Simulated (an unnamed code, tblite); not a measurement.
Spin states of Rh(C5H4Cl)(CO)2 (C₇H₄ClO₂Rh), formally d⁸, each relaxed with PBE-D4/def2-SVP in the unnamed code. Electronic energies in the gas phase.

In the def2 sets Rh takes a core potential; there is no spin–orbit coupling. The xTB rows come from tblite. Correlated methods freeze 14 core orbitals; core or outer-core shells of Rh are correlated, in sets that lack core-valence functions. The rows differ in basis, and correlated rows in double-zeta sets carry the largest basis error.

Singlet geometry:

Cartesian coordinates in Å:
```
Rh -0.011 -0.734 -0.443
C 0.120 1.531 -0.349
Cl 0.295 2.592 -1.704
C 1.216 1.035 0.452
C 0.629 0.284 1.504
C -0.818 0.366 1.383
C -1.139 1.178 0.260
H 2.280 1.205 0.258
H 1.173 -0.248 2.294
H -1.541 -0.090 2.071
H -2.131 1.473 -0.097
C -0.193 -2.546 -0.101
O -0.309 -3.681 0.128
C 0.161 -1.084 -2.257
O 0.269 -1.282 -3.397
```

Triplet geometry:

```xyz
15

Rh    0.182    0.670    0.818
C     0.160   -1.524   -0.568
Cl    1.338   -2.760   -0.377
C     0.366   -0.294   -1.306
C    -0.870    0.441   -1.242
C    -1.745   -0.253   -0.357
C    -1.103   -1.475    0.064
H     1.233   -0.075   -1.940
H    -1.096    1.364   -1.788
H    -2.760    0.059   -0.080
H    -1.511   -2.232    0.742
C     0.625    2.506    0.676
O     1.147    3.546    0.660
C     1.547    0.067    2.010
O     2.486   -0.039    2.690
```

Run but left out: HF/STO-3G (triplet: ⟨S²⟩ 2.69, where a pure state has 2.00).

Only these spin states were relaxed.

Second-order perturbation terms are unreliable where d shells bring near-degenerate states, and here MP2/def2-SVP lies more than 0.4 eV from the median of the functionals without such a term.

**Question.** Estimate which spin state lies lowest at each of these levels, and by how much: GFN1-xTB; GFN2-xTB; HF/def2-SVP; PBE-D4/def2-TZVP; r2SCAN-D4/def2-TZVP; B97M-V/def2-TZVP; PBE0-D4/def2-TZVP; BHLYP-D4/def2-TZVP; MP2/def2-SVP.

**Answer.** 
```json
{"level": "GFN1-xTB", "triplet − singlet (kcal/mol)": "42.5", "lowest of these": "singlet", "remarks": "–"}
{"level": "GFN2-xTB", "triplet − singlet (kcal/mol)": "49.2", "lowest of these": "singlet", "remarks": "–"}
{"level": "HF/def2-SVP", "triplet − singlet (kcal/mol)": "17.7", "lowest of these": "singlet", "remarks": "test for broken spin undecided (singlet)"}
{"level": "PBE-D4/def2-TZVP", "triplet − singlet (kcal/mol)": "39.5", "lowest of these": "singlet", "remarks": "–"}
{"level": "r2SCAN-D4/def2-TZVP", "triplet − singlet (kcal/mol)": "39.1", "lowest of these": "singlet", "remarks": "–"}
{"level": "B97M-V/def2-TZVP", "triplet − singlet (kcal/mol)": "38.0", "lowest of these": "singlet", "remarks": "–"}
{"level": "PBE0-D4/def2-TZVP", "triplet − singlet (kcal/mol)": "40.7", "lowest of these": "singlet", "remarks": "–"}
{"level": "BHLYP-D4/def2-TZVP", "triplet − singlet (kcal/mol)": "35.5", "lowest of these": "singlet", "remarks": "–"}
{"level": "MP2/def2-SVP", "triplet − singlet (kcal/mol)": "65.3", "lowest of these": "singlet", "remarks": "test for broken spin undecided (singlet)"}
```

Change of the triplet − singlet gap on mixing in exact exchange, in kcal/mol: PBE to PBE0 (25 % exact exchange) 1.1. The xTB methods have no spin-polarisation term.

| state | donor atoms | mean metal–ligand distance (Å) | range (Å) | Mulliken spin on the metal (PBE0) |
| --- | --- | --- | --- | --- |
| singlet | 7 | 2.173 | 1.85–2.33 | 0 |
| triplet | 7 | 2.302 | 1.89–2.61 | 1.14 |

⟨S²⟩ at PBE0-D4/def2-TZVP: singlet 0.00 (pure 0.00), triplet 2.01 (pure 2.00).

Timing (inputs of 15 atoms): wall time on Arm Neoverse V1. For example: MP2/def2-SVP single point in the unnamed code (2 runs), 5.5 to 12 s each on 4 threads; r2SCAN-D4/def2-TZVP single point in the unnamed code (2 runs), 19 to 36 s each on 4 threads; PBE0-D4/def2-TZVP single point in the unnamed code (2 runs), 16 to 43 s each on 4 threads; B97M-V/def2-TZVP single point in the unnamed code (2 runs), 42 to 65 s each on 4 threads; PBE-D4/def2-SVP relaxation in the unnamed code (2 runs), 22 s to 1.7 min each on 4 threads. Each time covers all that its run computed. The hosts were shared with other jobs. The unnamed code was a development build.
